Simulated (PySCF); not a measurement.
SMILES C[N][Si](C)(C)C, doublet (GFN2-xTB optimised geometry):

```
18

C      1.999    -0.127    -0.003
N      1.027    -1.132     0.000
Si    -0.655    -1.132     0.000
C     -1.579     0.543     0.000
C     -1.205    -2.153     1.529
C     -1.205    -2.153    -1.530
H      1.610     0.898     0.009
H      2.636    -0.255    -0.888
H      2.658    -0.270     0.862
H     -2.658     0.424     0.005
H     -1.318     1.128    -0.878
H     -1.311     1.132     0.873
H     -1.017    -1.607     2.446
H     -2.265    -2.375     1.471
H     -0.659    -3.087     1.570
H     -1.013    -1.609    -2.447
H     -0.662    -3.089    -1.568
H     -2.266    -2.371    -1.473
```

Calculation: unrestricted PBE0/def2-SVP (PySCF 2.14.0).

Task: What are the frontier orbital energies (α orbitals alone; a β orbital can be the lowest empty one) and the dipole moment?

Result: HOMO-2 -8.44 eV, HOMO-1 -7.09 eV, HOMO -6.92 eV, LUMO 1.49 eV, LUMO+1 2.38 eV; dipole moment 1.21 D.

On the same geometry unrestricted PBE/def2-SVP (PySCF 2.14.0) gives HOMO-2 -7.05 eV, HOMO-1 -5.51 eV, HOMO -5.31 eV, LUMO 0.69 eV, LUMO+1 1.52 eV; dipole moment 1.03 D.

Meta-Löwdin charges at PBE0/def2-SVP: C1 -0.19, N2 -0.42, Si3 0.95, C4 -0.57, C5 -0.55, C6 -0.55, H7 0.08, H8 0.12, H9 0.12, H10 0.12, H11 0.11, H12 0.11, H13 0.11, H14 0.11, H15 0.12, H16 0.11, H17 0.12, H18 0.11.
